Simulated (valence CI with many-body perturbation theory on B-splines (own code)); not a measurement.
Hyperfine factors and g values of Mt⁷⁶⁺

Calculated by relativistic CI+MBPT: five valence electrons over a frozen Dirac-Fock core [Ar] 3d10, radial functions for each j: 11 s, 11 p, 10 d, 8 f, 5 g, 2 h, with the one-electron correlation potential Σ1 (screened to all orders), the two-electron term Σ2, the three-electron term Σ3, Breit, model QED; selected single and double excitations, second order for the rest, scaled by the run's own slope (own B-spline code, finite nucleus).

No measured spectrum was set against this ion. As an estimate, large intervals hold to a few tenths of a per cent, small ones and those within an open d or f shell to about a per cent. Among the levels kept, up to 2200 cm⁻¹ of a level comes from second order outside the variational space, and about a tenth of that is noise between levels of different J, which matters for small intervals.

A/g_I is the dipole constant over the nuclear g factor μ/I (μ in nuclear magnetons, uniformly magnetised nucleus), B/Q the quadrupole constant per barn. Both hold the static response of the core; the bare values leave it out. Large factors of s and p1/2 electrons are usually good to 5 to 10 %; those of open d and f shells near neutrality can be off by tens of per cent, and small factors of p3/2, d and f electrons come from cancelling terms and can be off by a factor of two or in sign, in half-filled shells by more. B is blank for J = 1/2, where it vanishes, and for nearly pure S terms. Energies count from the lowest level.

Levels are named by their leading jj configuration (3d3/2^4 stands for four electrons in 3d with j = 3/2), which in mixed levels can hold well under half, so a name can repeat and another be missing. Letters in brackets count levels of one name in rising energy.

| Level | E (Ry) | g | A/g_I (MHz) | A/g_I bare | B/Q (MHz/b) | B/Q bare |
| --- | --- | --- | --- | --- | --- | --- |
| (4s^2 4p1/2^2 4p3/2) J=3/2 | 0.00 | 1.326 | 267000 | 256000 | 622000 | 608000 |
| (4s^2 4p1/2^2 4d3/2) J=3/2 | 21.07 | 0.782 | 144000 | 145000 | 119000 | 118000 |
| (4s^2 4p1/2^2 4d5/2) J=5/2 | 32.98 | 1.190 | 51300 | 52000 | 93000 | 91000 |
| (4s^2 4p1/2^2 4f5/2) J=5/2 | 55.46 | 0.847 | 42000 | 45400 | 15200 | 11700 |
| (4s^2 4p1/2 4p3/2^2) J=3/2 | 58.55 | 1.455 | -1100000 | -1080000 | 23100 | 22600 |
| (4s^2 4p1/2 4p3/2^2) J=5/2 | 59.22 | 1.182 | 1620000 | 1580000 | 3280 | 3240 |
| (4s^2 4p1/2^2 4f7/2) J=7/2 | 59.31 | 1.132 | 16200 | 18000 | 11000 | 4790 |
| (4s^2 4p1/2 4p3/2^2) J=1/2 | 60.07 | 0.645 | 7120000 | 6960000 |  |  |
| (4s 4p1/2^2 4p3/2^2) J=5/2 | 73.57 | 1.454 | 3550000 | 3460000 | 65800 | 64400 |
| (4s 4p1/2^2 4p3/2^2) J=1/2 | 75.52 | 2.001 | 1.64e+07 | 1.60e+07 |  |  |
| (4s 4p1/2^2 4p3/2^2) J=3/2 | 75.63 | 1.177 | -2870000 | -2800000 | -42600 | -41700 |
| (4s^2 4p1/2 4p3/2 4d3/2) J=5/2 [a] | 79.44 | 0.958 | 1230000 | 1200000 | -53300 | -51500 |
| (4s^2 4p1/2 4p3/2 4d3/2) J=3/2 [a] | 79.57 | 0.885 | 1180000 | 1150000 | -368000 | -360000 |
| (4s^2 4p1/2 4p3/2 4d3/2) J=1/2 [a] | 79.58 | 0.190 | 3080000 | 3020000 |  |  |
| (4s^2 4p1/2 4p3/2 4d3/2) J=7/2 | 80.13 | 1.005 | 1190000 | 1160000 | 729000 | 714000 |
| (4s^2 4p1/2 4p3/2 4d3/2) J=5/2 [b] | 82.04 | 1.135 | -376000 | -368000 | 671000 | 657000 |
| (4s^2 4p1/2 4p3/2 4d3/2) J=3/2 [b] | 82.37 | 1.183 | -58000 | -58800 | 51700 | 49900 |
| (4s^2 4p1/2 4p3/2 4d3/2) J=1/2 [b] | 82.45 | 1.668 | 2530000 | 2460000 |  |  |
| (4s^2 4p1/2 4p3/2 4d5/2) J=7/2 [a] | 90.35 | 1.303 | -643000 | -629000 | 672000 | 658000 |
| (4s^2 4p1/2 4p3/2 4d5/2) J=9/2 | 91.08 | 1.174 | 909000 | 887000 | 709000 | 693000 |
| (4s^2 4p1/2 4p3/2 4d5/2) J=3/2 [a] | 91.28 | 1.317 | -1320000 | -1290000 | -253000 | -247000 |
| (4s^2 4p1/2 4p3/2 4d5/2) J=5/2 [a] | 91.52 | 1.101 | 1390000 | 1360000 | -451000 | -442000 |
| (4s^2 4p1/2 4p3/2 4d5/2) J=5/2 [b] | 92.62 | 1.295 | -748000 | -731000 | -20500 | -19900 |
| (4s^2 4p1/2 4p3/2 4d5/2) J=7/2 [b] | 92.88 | 1.134 | 1110000 | 1090000 | -61600 | -60100 |
| (4s^2 4p1/2 4p3/2 4d5/2) J=3/2 [b] | 93.21 | 0.936 | 2270000 | 2230000 | 62300 | 61000 |
| (4s^2 4p1/2 4p3/2 4d5/2) J=1/2 | 93.34 | 1.217 | -2360000 | -2300000 |  |  |
| (4s 4p1/2^2 4p3/2 4d3/2) J=5/2 [a] | 94.40 | 1.234 | 2690000 | 2630000 | 214000 | 209000 |
| (4s 4p1/2^2 4p3/2 4d3/2) J=3/2 [a] | 94.46 | 1.236 | 1210000 | 1180000 | 13200 | 12200 |
| (4s 4p1/2^2 4p3/2 4d3/2) J=1/2 [a] | 94.52 | 2.265 | 8740000 | 8520000 |  |  |
| (4s 4p1/2^2 4p3/2 4d3/2) J=7/2 | 95.11 | 1.209 | 2590000 | 2520000 | 720000 | 706000 |
| (4s 4p1/2^2 4p3/2 4d3/2) J=3/2 [b] | 96.26 | 1.005 | 1400000 | 1370000 | -331000 | -324000 |
| (4s 4p1/2^2 4p3/2 4d3/2) J=5/2 [b] | 96.80 | 0.925 | -1270000 | -1240000 | 422000 | 414000 |
| (4s 4p1/2^2 4p3/2 4d3/2) J=1/2 [b] | 96.92 | 0.540 | 2830000 | 2770000 |  |  |
| (4s^2 4p1/2 4d3/2^2) J=5/2 | 101.01 | 0.758 | 1470000 | 1430000 | 35500 | 34700 |
| (4s^2 4p1/2 4d3/2^2) J=1/2 | 103.39 | 0.641 | 7080000 | 6920000 |  |  |
| (4s^2 4p1/2 4d3/2^2) J=3/2 | 103.96 | 0.805 | -1260000 | -1220000 | -15400 | -15000 |
| (4s 4p1/2^2 4p3/2 4d5/2) J=9/2 | 105.12 | 1.326 | 1990000 | 1940000 | 711000 | 695000 |
| (4s 4p1/2^2 4p3/2 4d5/2) J=5/2 [a] | 106.35 | 1.360 | 3210000 | 3140000 | -361000 | -353000 |
| (4s 4p1/2^2 4p3/2 4d5/2) J=7/2 [a] | 106.94 | 1.256 | 880000 | 859000 | 386000 | 378000 |
| (4s 4p1/2^2 4p3/2 4d5/2) J=3/2 [a] | 107.15 | 1.110 | -2090000 | -2040000 | -355000 | -348000 |

The calculation behind this took 8.8 min of wall time on one thread of Arm Neoverse N1. The host was shared with other jobs.
